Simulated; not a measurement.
```xyz
11

Si   -1.1275    0.4610   -1.1009
C     0.4469   -0.3290   -0.3959
Si    0.7048   -0.1497    1.4753
Cl    0.3845   -2.0796   -0.7665
Cl    1.8458    0.4372   -1.2092
H    -1.1540    0.2196   -2.5617
H    -2.2970   -0.1660   -0.4363
H    -1.0894    1.9141   -0.8020
H     0.7603    1.2978    1.7978
H     1.9735   -0.8233    1.8358
H    -0.4479   -0.7820    2.1637
```

Charge 0, multiplicity 1.

Task: List the ωB97M-V/def2-TZVPP orbital energies in eV (the Gaussian-basis code of the program). (Estimate.)

Result: the program gave: Occupied: -2772.51, -2772.51, -1807.41, -1807.41, -284.34, -262.86, -262.86, -200.40, -200.40, -200.17, -200.17, -200.17, -200.17, -148.50, -148.50, -102.62, -102.62, -102.60, -102.60, -102.60, -102.60, -27.94, -25.96, -21.11, -18.53, -17.34, -15.15, -14.38, -14.19, -12.72, -12.63, -12.56, -12.11, -11.57, -11.37, -11.12, -10.10. Lowest empty: 1.14, 1.93, 2.23, 2.40, 2.56, 3.08, 3.14, 3.35.

Wall time of a run on this molecule (11 atoms): wB97M-V/def2-TZVPP single point, 18 s. It ran on 4 threads of Arm Neoverse V1. The host was shared, and the program was a development build.
